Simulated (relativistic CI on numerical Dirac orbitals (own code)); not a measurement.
# Sensitivity of the levels of Lv79+ to α and to the nuclear radius

Method of calculation: Dirac-Coulomb-Breit CI, separate exchange-only KLI orbitals for each configuration, derivatives by finite differences, unscaled Slater integrals, QED left out (own radial code, finite nucleus).

Configuration list (outside the closed core [Ar] 3d10): 4s2 4p6 4d, 4s2 4p6 4f, 4s2 4p5 4d2, 4s2 4p5 4d 4f, 4s 4p6 4d2, 4s 4p6 4d 4f. Double excitations out of closed p, d and f shells are left out; levels of such configurations are missing from the list, as are those of other unlisted configurations, and high levels can miss mixing partners.

With x = (α/α₀)² − 1 an excitation energy changes as ω = ω₀ + qx; K = 2q/ω₀ is the relative enhancement. Terms are leading LS components, so labels can repeat. The field-shift factor is F = δν/δ⟨r²⟩ for the transition from the lowest level.

Lowest level 4s2 4p6 4d 2D_3/2.

```
               Level  ω₀ (cm⁻¹)   q (cm⁻¹)  F (GHz/fm²)
   4s2 4p6 4d 2D_5/2    1569081  1.657e+06          643
 4s2 4p5 4d2 4D°_3/2    2576013     274300          738
 4s2 4p5 4d2 4D°_1/2    2619182     294600          758
 4s2 4p5 4d2 4F°_5/2    2636387     279100          739
 4s2 4p5 4d2 2G°_7/2    2645954     270400          724
 4s2 4p5 4d2 2P°_3/2    2791043     288700          754
 4s2 4p5 4d2 4D°_5/2    4095943  1.925e+06         1370
 4s2 4p5 4d2 4G°_9/2    4138970  1.924e+06         1350
 4s2 4p5 4d2 4F°_7/2    4159150   1.93e+06         1370
 4s2 4p5 4d2 4D°_3/2    4193583  1.935e+06         1390
 4s2 4p5 4d2 4P°_5/2    4197383  1.931e+06         1380
4s2 4p5 4d2 2H°_11/2    4207976  1.921e+06         1350
 4s2 4p5 4d2 2G°_7/2    4217959  1.924e+06         1380
```

At this charge energies of transitions that change n are usually good to better than 1 %, and those within a shell (Δn = 0) to a few per cent.

Task: Which transition from the lowest level has the largest |K|?

Result: 4s2 4p6 4d 2D_5/2 at 1569081 cm⁻¹, K = 2.11.
